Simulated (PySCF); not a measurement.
Can point charges reproduce the dipole moment of C2H9AlO2SSi ((OMe)2Al-S-SiH3)?

Coordinates (PBE0-D3(BJ)/def2-SVP, Å) and charges (e) from the PBE0/pcSseg-1 (pcSseg-2 on Al) density (PySCF):

| atom | x | y | z | Mulliken | IAO | Hirshfeld | ESP-fitted |
| --- | --- | --- | --- | --- | --- | --- | --- |
| Al1 | 0.238 | -0.172 | 0.364 | +1.0010 | +1.1768 | +0.5933 | +0.9677 |
| O2 | 1.046 | -1.611 | 0.688 | -0.6599 | -0.6617 | -0.3066 | -0.4611 |
| C3 | 2.124 | -2.115 | 1.403 | -0.0016 | -0.1748 | -0.0359 | -0.1164 |
| O4 | -0.955 | -0.054 | -0.817 | -0.6591 | -0.6666 | -0.2908 | -0.4443 |
| C5 | -1.659 | -0.793 | -1.758 | +0.0048 | -0.1757 | -0.0329 | -0.0596 |
| S6 | 0.655 | 1.679 | 1.415 | -0.5507 | -0.4947 | -0.2331 | -0.4626 |
| Si7 | -0.591 | 2.959 | 0.205 | +0.4540 | +0.5456 | +0.2836 | +0.3116 |
| H8 | 1.785 | -2.831 | 2.171 | +0.1044 | +0.1342 | +0.0406 | +0.0887 |
| H9 | 2.815 | -2.654 | 0.731 | +0.1047 | +0.1350 | +0.0404 | +0.0851 |
| H10 | 2.705 | -1.326 | 1.916 | +0.1008 | +0.1200 | +0.0373 | +0.0817 |
| H11 | -1.310 | -1.840 | -1.825 | +0.1024 | +0.1230 | +0.0411 | +0.0499 |
| H12 | -2.735 | -0.812 | -1.511 | +0.1032 | +0.1344 | +0.0410 | +0.0723 |
| H13 | -1.558 | -0.339 | -2.759 | +0.1032 | +0.1355 | +0.0411 | +0.0764 |
| H14 | -0.215 | 2.900 | -1.236 | -0.0707 | -0.1128 | -0.0719 | -0.0756 |
| H15 | -0.343 | 4.339 | 0.716 | -0.0720 | -0.1070 | -0.0761 | -0.0392 |
| H16 | -2.038 | 2.636 | 0.364 | -0.0643 | -0.1113 | -0.0713 | -0.0745 |

Problem. What dipole does each set of charges give (1 e·Å = 4.803 D), and what does the density give?

Solution. The full density gives (-0.24, -1.49, -1.02) D, 1.82 D in size; dipole vectors point from the negative to the positive end.

```
    scheme     μx     μy     μz  size (D)  share of the full size (%)  angle to the full dipole (°)
  Mulliken  -0.56  -1.71  -1.76      2.52                         138                            12
       IAO  -0.05  -0.82  -0.80      1.15                          63                            11
 Hirshfeld   0.00  -0.79  -0.36      0.86                          47                            12
ESP-fitted  -0.22  -1.48  -1.02      1.81                         100                             1
```

Problem. Which set comes closest?

Solution. Length of the difference vector: ESP-fitted 0.03 D, IAO 0.73 D, Mulliken 0.84 D, Hirshfeld 1.00 D. Closest: ESP-fitted. ESP charges are fitted to the potential around the molecule, whose slowest-falling term is the dipole's. 

Problem. What is left for the Hirshfeld atoms' own dipoles?

Solution. The Hirshfeld atoms' densities add up to the full density, so μ = Σ q r + Σ (atomic dipoles). The atomic dipoles sum to (-0.24, -1.49, -1.02) − (0.00, -0.79, -0.36) = (-0.24, -0.70, -0.66) D, 1.00 D in size.

Problem. With the origin at the mean of the coordinates, (-0.002, -0.002, 0.004) Å, which are the largest single terms, by size, of the Hirshfeld dipole along the direction of the full one?

Solution. Si7 -3.35, S6 +2.52, H15 +1.43, O2 -1.17, O4 -0.88 D; all 16 atoms together +0.84 D. The single terms depend on the origin, their sum doesn't.

Problem. Give the size of the full dipole in other units.

Solution. 1.82 D = 0.717 au = 0.379 e·Å = 6.08 × 10⁻³⁰ C·m.

Isolated species at its PBE0-D3(BJ)/def2-SVP geometry (one conformer only).

The run behind these numbers computed NMR shieldings as well. The run took 40 s of wall time (grids of density and orbitals included) on an Arm Neoverse V1 with one thread, no GPU (shared host), and the process peaked at 1.1 GiB of memory.
